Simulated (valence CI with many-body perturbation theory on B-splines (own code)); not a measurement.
## Which ion has this spectrum?

A relativistic CI+MBPT calculation for an atom or ion with 16 electrons gives these levels (eV):

```tsv
J	Parity	E	g
2	even	0.00	1.32
0	even	24.50	
2	odd	289.88	1.04
1	odd	300.98	1.08
3	odd	301.06	1.07
0	odd	301.17	
4	odd	464.48	1.24
2	odd	474.70	1.21
3	odd	496.45	1.21
1	odd	511.00	1.06
2	even	592.41	0.76
0	even	623.64	
1	even	770.04	1.48
3	even	773.57	1.07
```

The energies are calculated, and their last digits are not significant.

(1) Which is it?
A. At69+
B. Rn70+
C. Ac73+
D. Fr71+

Results:

(1) D. Fr71+, ground level (3s^2 3p1/2^2 3p3/2^2) J=2.

Timing: the run behind this took 6.7 min (wall time) on one thread of Intel Xeon at 2.3 GHz. The host was shared with other jobs.
